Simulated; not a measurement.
CH$_{3}$FSeSi (`F[SiH]1C[Se]1`), charge 0, multiplicity 1.

Problem. Give a relaxed structure at PBE0-D4/def2-TZVP. (Estimate.)

Solution. The program gave:
Z-matrix (Å, degrees):
```
Si
C 1 1.822
Se 1 2.199 2 60.4
F 1 1.590 2 118.3 3 -110.9
H 1 1.472 2 122.7 3 110.2
H 2 1.085 1 121.7 3 -103.3
H 2 1.085 1 119.7 3 102.9
```

Wall times of runs on this molecule (7 atoms): PBE0-D4/def2-TZVP relaxation, 40 s; PBE0-D4/def2-TZVP vibrational analysis, 2.2 min. They ran on 2 threads of Arm Neoverse V1. The hosts were shared, and the program was a development build.
